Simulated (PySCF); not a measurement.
Compound: C₂H₆PSi (charge +1).
Geometry (GFN2-xTB, Å), atoms numbered from 1 in this order:
```xyz
10
C2H6PSi angstrom
C      2.6048   -0.6796    0.0528
C      1.6221    0.0151    0.1263
Si     0.1848    1.1492    0.2596
P     -1.5688   -0.3902   -0.2072
H      3.4567   -1.2981   -0.0144
H     -0.1719    1.5597    1.6146
H      0.0198    2.0884   -0.8462
H     -2.8662    0.0754   -0.2094
H     -1.5557   -1.0370   -1.4234
H     -1.7168   -1.4783    0.6248
```

The closed-shell SCF was solved with PySCF and density fitting under several settings on one GFN2-xTB geometry (grid level 2 and gas phase unless stated).

| settings | basis functions | SCF cycles | E (Eh) | HOMO (eV) | LUMO (eV) |
| --- | --- | --- | --- | --- | --- |
| PBE0/pcSseg-1 | 112 | 13 | -709.9353 | -12.86 | -5.94 |
| PBE0/def2-SVPD | 136 | 13 | -709.7213 | -12.89 | -5.93 |
| LC-wPBE/cc-pVTZ, start guess huckel | 212 | 11 | -710.1176 | -15.65 | -3.70 |
| wB97X/6-31G*, fitting basis def2-universal-jkfit | 76 | 10 | -710.2469 | -15.05 | -3.66 |

Estimate the row for these settings: HF/Sadlej pVTZ, start guess atom.

```tsv
settings	basis functions	SCF cycles	E (Eh)	HOMO (eV)	LUMO (eV)
HF/Sadlej pVTZ, start guess atom	166	11	-708.6112	-15.44	-2.77
```

Over all rows, what range does the HOMO–LUMO gap span?

From 6.92 eV (PBE0/pcSseg-1) to 12.67 eV (HF/Sadlej pVTZ, start guess atom). The functional of the narrowest has 25 % exact exchange, that of the widest 100 % exact exchange.

Compare two rows with the functional PBE0: PBE0/pcSseg-1 and PBE0/def2-SVPD. Which energy is lower, and by how much?

PBE0/pcSseg-1 (112 functions) lies 0.2140 Eh or 134 kcal/mol below PBE0/def2-SVPD (136 functions). The smaller set gives the lower energy; the two sets aren't nested, so the variational bound doesn't order them by size.

Whole jobs, the steps after the SCF included, on one thread of an Arm Neoverse V2 (shared host):

| settings | work after the SCF | wall time | peak memory |
| --- | --- | --- | --- |
| PBE0/pcSseg-1 | shieldings, charges and field gradients, density and orbital grids written | 10 s | 0.49 GiB |
| PBE0/def2-SVPD | 6 singlets by full TDDFT, 2 Tamm–Dancoff triplets, polarisability, density and orbital grids written | 11 s | 0.57 GiB |
| LC-wPBE/cc-pVTZ, start guess huckel | 3 singlets by full TDDFT, 2 Tamm–Dancoff triplets, polarisability | 23 s | 0.85 GiB |
| wB97X/6-31G*, fitting basis def2-universal-jkfit | spin–spin couplings from 10 perturbed nuclei, spin–dipole term for 2 of them | 8.4 s | 0.47 GiB |
| HF/Sadlej pVTZ, start guess atom | 1 singlet by CIS, 5 Tamm–Dancoff triplets, polarisability | 3.7 s | 0.65 GiB |

Cycle counts include a coarse-grid stage where the run had one. All basis functions are spherical, in the Pople sets too.
